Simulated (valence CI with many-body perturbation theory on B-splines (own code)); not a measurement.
Values are calculated unless marked as measured or tabulated.
**From CI to CI+MBPT in Db⁹¹⁺**

Level of theory: configuration interaction combined with many-body perturbation theory (CI+MBPT): four valence electrons over a frozen Dirac-Fock core [Ne], radial functions for each j: 11 s, 11 p, 9 d, 7 f, 5 g, 2 h, 1 i, with the one-electron correlation potential Σ1 (screened to all orders), the two-electron term Σ2, the three-electron term Σ3, Breit, model QED; selected single and double excitations, second order for the rest (own B-spline code, finite nucleus).

No measured spectrum was set against this ion. As an estimate, large intervals hold to a few tenths of a per cent, small ones and those within an open d or f shell to about a per cent.

Each rung adds one term. CI alone is the Dirac-Coulomb CI over the frozen core; QED comes last and gives the full result, which names the levels. Energies are above (3s^2 3p1/2^2) J=0 on the same rung, in Ry.

Levels are named by their leading jj configuration (3d3/2^4 stands for four electrons in 3d with j = 3/2), which in mixed levels can hold well under half, so a name can repeat and another be missing. Letters in brackets count levels of one name in rising energy.

```csv
Level,CI alone
(3s^2 3p1/2 3p3/2) J=1,154.00
(3s^2 3p1/2 3p3/2) J=2,155.04
(3s 3p1/2^2 3p3/2) J=2,176.63
(3s 3p1/2^2 3p3/2) J=1,179.04
(3s^2 3p1/2 3d3/2) J=2,179.82
(3s^2 3p1/2 3d3/2) J=1,185.96
(3s 3p1/2^2 3d3/2) J=1,202.79
(3s 3p1/2^2 3d3/2) J=2,203.82
(3s^2 3p1/2 3d5/2) J=2,212.40
(3s^2 3p1/2 3d5/2) J=3,212.90
(3s 3p1/2^2 3d5/2) J=3,235.13
(3s 3p1/2^2 3d5/2) J=2,236.79
(3s^2 3p3/2^2) J=2,310.01
(3s^2 3p3/2^2) J=0,312.20
(3s 3p1/2 3p3/2^2) J=2 [a],329.09
(3s 3p1/2 3p3/2^2) J=3,331.65
```

(1) What do these energies become with core correlation, Breit and QED?

(2) How does the ionisation energy move along the ladder, and which term matters most?

## Answers

(1) (3s^2 3p1/2 3p3/2) J=1 152.33 (-1.674); (3s^2 3p1/2 3p3/2) J=2 153.25 (-1.797); (3s 3p1/2^2 3p3/2) J=2 174.87 (-1.755); (3s 3p1/2^2 3p3/2) J=1 177.24 (-1.795); (3s^2 3p1/2 3d3/2) J=2 177.58 (-2.246); (3s^2 3p1/2 3d3/2) J=1 183.89 (-2.072); (3s 3p1/2^2 3d3/2) J=1 200.73 (-2.060); (3s 3p1/2^2 3d3/2) J=2 201.66 (-2.164); (3s^2 3p1/2 3d5/2) J=2 209.78 (-2.614); (3s^2 3p1/2 3d5/2) J=3 210.10 (-2.800); (3s 3p1/2^2 3d5/2) J=3 232.41 (-2.718); (3s 3p1/2^2 3d5/2) J=2 234.16 (-2.634); (3s^2 3p3/2^2) J=2 306.66 (-3.349); (3s^2 3p3/2^2) J=0 308.99 (-3.214); (3s 3p1/2 3p3/2^2) J=2 [a] 325.75 (-3.348); (3s 3p1/2 3p3/2^2) J=3 328.06 (-3.597).

(2) CI alone 16211, + Σ1 16212, + Σ2 16213, + Σ3 16212, + Breit 16172, + QED 16167 eV. The largest step is Breit, -41 eV. NIST lists 16200 ± 300 eV (theoretical).

Time and hardware: the run behind this took 3.6 min on one thread of Arm Neoverse V1. The host was shared, so the time is rough.
